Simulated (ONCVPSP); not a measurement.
What the settings do to the ONCV potential of Rn (Z = 86)

Base potential:

* Element: radon (Rn)
* Generator: ONCVPSP 4.0.1
* Type: optimised norm-conserving Vanderbilt (ONCV)
* Functional: PBEsol
* Relativity: scalar-relativistic
* Frozen core: [Xe] 4f14
* Valence charge: 18
* Reference configuration: 5d10 6s2 6p6
* Partial waves: 6s: rc 1.60 bohr, ncon 5, nbas 8, qcut 3.9 1/bohr, local; 6p: rc 2.15 bohr, ncon 4, nbas 7, qcut 4.1 1/bohr, 2 projectors, debl 1.8 Ha; 5d: rc 1.60 bohr, ncon 4, nbas 8, qcut 10.3 1/bohr, 1 projector
* Local potential: the s channel
* Core correction: none

Cutoffs, loose and tight: the cutoffs (Ha) at which the residual kinetic energy of the hardest occupied pseudo-wave falls to 1 and 0.1 mHa per electron. They do not see the model core or the augmentation charge, which bear on the density cutoff. Test errors are all-electron minus pseudo excitation energies from the reference, over the configurations 5d10 6s2 6p5; 5d10 6s2 6p4; 5d10 6s2 6p3; 5d10 6s2 6p5.5. A dash means not determined; rows that change the core or the reference have their own tests.

```csv
change,outcome,"cutoff, loose","cutoff, tight",bound ghosts,GHOST(+) flags above zero,largest test error (meV)
base,generated,60 Ha,69 Ha,none,none,-26
p: qcut 2.6,generated,60 Ha,69 Ha,none,none,-32
p: qcut 2.9,generated,60 Ha,69 Ha,none,none,-32
p: qcut 3.5,generated,60 Ha,69 Ha,none,none,-29
p: qcut 4,generated,60 Ha,69 Ha,none,none,-27
p: qcut 4.5,generated,60 Ha,69 Ha,none,none,-25
p: qcut 5,generated,60 Ha,69 Ha,none,none,-24
p: qcut 5.5,generated,60 Ha,69 Ha,none,none,-24
```

What comes out with this change to the base: p: qcut 6?

outcome: failed: ERROR pspot: first pseudo wave function has node, program will stop. Cause: the optimised pseudo-wave of the first projector has a node, so the radial equation cannot be inverted for a potential.

Reading the sweep of the qcut of the p channel (base included, trends over the rows without a ghost): The loose cutoff stays near 60 Ha. The median size of the test errors (rows with all tests solved) stays near 10.8 meV. The generation fails at 6 1/bohr.

Run times: 9 timed runs behind this (1 unconverged or failed) lasted 0.47 to 3.7 s of wall time each (median 3.5 s), on one thread (processor not recorded).
